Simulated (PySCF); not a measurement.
All of these have the formula C7H4FNO. The calculation used TDDFT CAM-B3LYP/def2-SVPD, vertical, gas phase, core orbitals frozen in the response in PySCF 2.14.0, density-fitted response routines. Geometries: GFN2-xTB; one conformer of each isolated species. Triplets are in the Tamm–Dancoff approximation. 'Strongest' means the level of largest summed f among the lowest 8 singlets; it needn't be the same kind of state in each.

Question: Rank by computed HOMO–LUMO gap, lowest first.
A. `C#CC(=C)C1=CON=C1F`
B. `CC#C/C(F)=C(\C#N)C=O`
C. `c1c2ocnc2ccc1F`
D. `[C@]12(C#N)[C@H](C=C1)[C@@H](C2=O)F`
E. `c1cccc2c1oc(n2)F`

Answer: B (7.08 eV), A (7.92 eV), C (8.15 eV), D (8.35 eV), E (8.50 eV).

```json
{"SMILES": "CC#C/C(F)=C(\\C#N)C=O", "gap (eV)": "7.08", "HOMO (eV)": "-9.19", "f (strongest)": "0.52", "T1 (eV)": "2.71", "f (S1)": "0.000", "S1 (eV)": "3.64", "S1 mainly": "H-1→L (84%)"}
{"SMILES": "C#CC(=C)c1conc1F", "gap (eV)": "7.92", "HOMO (eV)": "-8.52", "f (strongest)": "0.32", "T1 (eV)": "3.17", "f (S1)": "0.320", "S1 (eV)": "5.48", "S1 mainly": "H→L (89%)"}
{"SMILES": "Fc1ccc2ncoc2c1", "gap (eV)": "8.15", "HOMO (eV)": "-8.28", "f (strongest)": "0.43", "T1 (eV)": "3.78", "f (S1)": "0.089", "S1 (eV)": "5.18", "S1 mainly": "H→L (56%)"}
{"SMILES": "N#C[C@@]12C=C[C@@H]1[C@H](F)C2=O", "gap (eV)": "8.35", "HOMO (eV)": "-9.24", "f (strongest)": "0.04", "T1 (eV)": "3.41", "f (S1)": "0.004", "S1 (eV)": "3.95", "S1 mainly": "H→L (85%)"}
{"SMILES": "Fc1nc2ccccc2o1", "gap (eV)": "8.50", "HOMO (eV)": "-8.40", "f (strongest)": "0.60", "T1 (eV)": "3.98", "f (S1)": "0.037", "S1 (eV)": "5.33", "S1 mainly": "H→L (37%)"}
```

H and L stand for HOMO and LUMO.

Timing: 5 timed runs behind this (TDDFT CAM-B3LYP/def2-SVPD; inputs of 14 atoms) needed 1.7 to 1.9 min of wall time each (median 1.8 min), on one thread (processor not recorded).
